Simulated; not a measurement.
Program: an electronic-structure code.

Input:

```yaml
crystal:
  periodic: [false, false, false]
  atoms:
    - { symbol: Cl, position_ang: [0.800878, -0.444809, -2.112957] }
    - { symbol: C, position_ang: [0.807877, -0.20059, -0.403291] }
    - { symbol: Si, position_ang: [-0.541549, 0.178625, 0.578083] }
    - { symbol: Cl, position_ang: [-2.424833, 0.407053, -0.148004] }
    - { symbol: H, position_ang: [1.788099, -0.308104, 0.053929] }
    - { symbol: H, position_ang: [-0.430473, 0.367826, 2.03224] }
basis:
  gaussian: { orbitals: "6-31G*" }
hamiltonian:
  xc: r2scanh
  dispersion: d4
neb:
  order_check: false
  images: 5
  f_tol: 0.05
  max_iterations: 8
  initial_path: idpp
  optimiser: bfgs
  climbing: immediate
  final_atoms:
    - { symbol: Cl, position_ang: [2.28762498, -0.45503384, -0.35378567] }
    - { symbol: C, position_ang: [0.59807193, -0.20079632, -0.66279581] }
    - { symbol: Si, position_ang: [-0.52074781, 0.17493161, 0.57741688] }
    - { symbol: Cl, position_ang: [-2.49099583, 0.46056011, 0.14261049] }
    - { symbol: H, position_ang: [0.32491046, -0.30237778, -1.70779482] }
    - { symbol: H, position_ang: [-0.19886474, 0.32271722, 2.00434893] }
```

Launched with:

```bash
$ dft run input.yaml --threads 1 --pin off --max-ram 2048MiB --backend cpu --events-out ev --progress --plain --runs-dir out
```

What happens when this is run?

The input was rejected before any iteration.

```
Error: YAML parse error: error: line 21 column 14: unknown variant `bfgs`, expected one of quadratic_models, fire, lbfgs
  --> <input>:21:14
   |
19 |   max_iterations: 8
20 |   initial_path: idpp
21 |   optimiser: bfgs
   |              ^ unknown variant `bfgs`, expected one of quadratic_models, fire, lbfgs
22 |   climbing: immediate
23 |   final_atoms:
```

Run time: the r2SCANh-D4/6-31G* path search behind this (6 atoms in its input) lasted 0.02 s of wall time on one thread of Intel Xeon 6975P-C (Granite Rapids). The host was shared, so the time is rough. The program was a development build.
